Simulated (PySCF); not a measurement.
# Checking a proposed structure

A compound C$_{3}$H$_{8}$F$_{2}$OSi$_{3}$ gives the data below (simulated from a calculation) and was assigned the structure `O=CC(F)(F)[Si@@H]1C[SiH2][SiH2]1`.

¹³C{¹H} NMR (computed): δ 230.9 (C), 105.6 (C), 26.8 (CH3).

¹H NMR (400 MHz, computed): δ 5.78 (m, 1H), 5.09 (m, 2H), 4.43 (m, 2H), 2.47 (s, 3H).

[PySCF 2.14.0 with density-fitted response routines: PBE0/pcSseg-1 with gauge-including orbitals; GFN2-xTB structure; isolated molecule; non-relativistic; one conformer; one averaged value for each set of equivalent atoms]

Chemical shifts δ = σref − σ; TMS for ¹H (σref 31.72), ¹³C (σref 186.93), all at this level.

Question: Compare with the shifts computed for the proposed structure, pairing carbons in order of shift.

Answer: Structure with atom numbers: `[O:1]=[CH:2][C:3]([F:4])([F:5])[Si@@H:6]1[CH2:7][SiH2:8][SiH2:9]1` (H(Xn): hydrogen on atom n).

| atom | computed for proposal | given list | difference |
| --- | --- | --- | --- |
| C2 | 198.5 | 230.9 | -32.4 |
| C3 | 131.4 | 105.6 | +25.8 |
| C7 | -1.6 | 26.8 | -28.4 |

The rms difference is 29.0 ppm and the largest -32.4 ppm at C2 (aldehyde carbonyl carbon). The carbon types in order of shift don't match either: CH, C, CH2 for the proposal against C, C, CH3 in the data. The proposal doesn't fit.

Question: Which isomer fits?

Answer: `F[C@]1(C(C)=O)[SiH2][Si@H](F)[SiH2]1`.

1. Carbon types of the structure: 2 × C, 1 × CH3, leaving 5 H on heteroatoms.
2. δC 230.9: ketone carbonyl carbon; low-lying n→π* states of the double bond to the heteroatom give a large paramagnetic term (-302 ppm).
3. δC 105.6: fully substituted sp3 carbon bonded to F and 2 Si, α to a carbonyl; pulled downfield by the heteroatom.
4. δC 26.8: methyl carbon α to a carbonyl; the adjacent C=O deshields it moderately.
5. δH 2.47: hydrogen on a methyl carbon α to a carbonyl; α to C=O.

Other isomers checked: C=C(F)[Si]1(CF)[SiH2]O[SiH2]1 (rms 44.2 ppm).

The data come from this structure; uniqueness wasn't tested.

Splittings by ¹⁹F in the carbon and heteronuclear signals aren't shown, as no couplings were computed. Shifts are as computed. Against solution values, carbons near 30 ppm lie about +3 ppm off and those near 130 ppm about +5 ppm. Of 1309 compounds with measured shifts, 239 miss one by over three times the rms of a fit or turn the order of signals round; such compounds aren't used in these exercises. No couplings were computed; multiplicities are counted from neighbouring protons, with m where these are inequivalent, close in shift, in a saturated or five-membered ring or joined by F or P, and br s for small geminal =CH2 splittings.

Cost: 3 timed runs behind this (PBE0/pcSseg-1 NMR shielding; inputs of 17 atoms) took 71 to 82 s of wall time each, on one thread of Arm Neoverse N1. The hosts were shared with other jobs, which can slow a run.
